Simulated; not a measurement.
Two members of one family (Series AsH2X), computed with an electronic-structure code in the gas phase. The two geometries come from different levels. Binding counts from free atoms in the multiplicity of their measured ground term, without zero-point energy. A dash marks a value that wasn't run or was left out as unsound. The structures are stationary points that may keep the symmetry of their start.

First: AsH2(OEt) (singlet, charge 0, r2SCAN-D4/def2-SVP geometry).

```tsv
atom	x (Å)	y (Å)	z (Å)
As1	-1.5842	-0.7913	-1.5839
H2	-2.9014	-1.1166	-0.8886
H3	-2.1128	0.5997	-1.9842
O4	-0.7766	-0.3166	-0.0292
C5	0.5750	0.0985	-0.1485
C6	1.1409	0.2467	1.2470
H7	1.1713	-0.6358	-0.7304
H8	0.6419	1.0655	-0.6911
H9	2.1891	0.5850	1.2086
H10	0.5561	0.9809	1.8207
H11	1.1006	-0.7159	1.7798
```

```json
{"level": "PBE-D4/def2-TZVP", "HOMO (eV)": "-5.81", "LUMO (eV)": "-1.33", "gap (eV)": "4.48", "vertical IE (eV)": "9.01", "vertical triplet (eV)": "4.15", "binding per atom (eV)": "3.65"}
{"level": "r2SCAN-D4/def2-TZVP", "HOMO (eV)": "-6.11", "LUMO (eV)": "-1.09", "gap (eV)": "5.02", "vertical IE (eV)": "9.14", "vertical triplet (eV)": "4.23", "binding per atom (eV)": "3.58"}
{"level": "B3LYP-D4/6-31G", "HOMO (eV)": "-6.69", "LUMO (eV)": "-0.58", "gap (eV)": "6.11", "vertical IE (eV)": "–", "vertical triplet (eV)": "–", "binding per atom (eV)": "3.47"}
{"level": "PBE0-D4/def2-SVP", "HOMO (eV)": "-7.04", "LUMO (eV)": "-0.17", "gap (eV)": "6.87", "vertical IE (eV)": "–", "vertical triplet (eV)": "–", "binding per atom (eV)": "3.60"}
{"level": "LC-ωPBE/def2-TZVP", "HOMO (eV)": "-9.78", "LUMO (eV)": "1.87", "gap (eV)": "11.65", "vertical IE (eV)": "–", "vertical triplet (eV)": "–", "binding per atom (eV)": "3.55"}
```

Second: AsH2(NMe2) (singlet, charge 0, B3LYP-D4/def2-SVP geometry).

```xyz
12

As    0.2365    1.8221    0.6283
H     1.7414    1.4698    0.7923
H     0.5089    2.4477   -0.7433
N    -0.3991    0.2064   -0.0560
C     0.3840   -0.4551   -1.0785
C    -0.9383   -0.7023    0.9394
H     1.3311   -0.8985   -0.6947
H     0.6481    0.2508   -1.8805
H    -0.2045   -1.2739   -1.5311
H    -1.5527   -0.1526    1.6705
H    -1.5921   -1.4473    0.4501
H    -0.1631   -1.2671    1.5034
```

Problem. Estimate how these quantities change from the first to the second (second minus first).

Solution. 
| level | Δ HOMO (eV) | Δ LUMO (eV) | Δ gap (eV) | Δ vertical IE (eV) | Δ vertical triplet (eV) | Δ binding per atom (eV) |
| --- | --- | --- | --- | --- | --- | --- |
| PBE-D4/def2-TZVP | 0.73 | 0.53 | -0.20 | -0.74 | 0.33 | -0.08 |
| r2SCAN-D4/def2-TZVP | 0.78 | 0.54 | -0.24 | -0.92 | 0.28 | -0.09 |
| B3LYP-D4/6-31G | 0.91 | 0.66 | -0.25 | – | – | -0.05 |
| PBE0-D4/def2-SVP | 0.77 | 0.53 | -0.25 | – | – | -0.07 |
| LC-ωPBE/def2-TZVP | 0.73 | 0.43 | -0.29 | – | – | -0.08 |

Cost: 22 timed runs behind this (inputs of 11 to 12 atoms) took 0.95 to 16 s of wall time each (median 3.5 s), on 4 threads of Arm Neoverse N1 or Arm Neoverse V1. Of these: B3LYP-D4/6-31G single point (2 runs, 11 to 12 atoms), 0.95 to 1.6 s each; PBE0-D4/def2-SVP single point (2 runs, 11 to 12 atoms), 1.3 to 2.3 s each; PBE-D4/def2-TZVP single point (6 runs, 11 to 12 atoms), 1.5 to 7 s each; PBE0-D4/def2-TZVP single point (2 runs, 11 to 12 atoms), 2.3 to 4 s each; B3LYP-D4/def2-SVP relaxation (12 atoms), 16 s; r2SCAN-D4/def2-SVP relaxation (11 atoms), 16 s. Launch command: `dft run in.yaml --threads 4 --pin off --events-out ev --progress --plain --max-ram 3916MiB`. This isn't a like-for-like benchmark. The hosts were shared, and the program was a development build.
